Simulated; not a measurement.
Cm II, 95 electrons, occupied as [Rn] 5f8 6d1 (not the ground configuration). Method: Dirac Kohn-Sham, PBE, spin-unpolarised, spherical densities, finite nucleus; open shells fill j = l - 1/2 first; Fermi nuclear charge, rms radius 5.8153 fm; computed with a radial shooting solver on a logarithmic mesh with Libxc functionals.

X-ray form factor f0, the Fourier transform of the density (f0(0) = 95):

sin(theta)/lambda (1/angstrom),f0 (electrons)
0.05,93.785
0.1,90.576
0.15,86.218
0.2,81.412
0.25,76.616
0.3,72.095
0.4,64.222
0.5,57.793
0.6,52.429
0.8,43.883
1,37.415
1.25,31.185
1.5,26.186
2,18.990

Time and hardware: the run behind this took 0.24 s of wall time on one thread (processor not recorded).
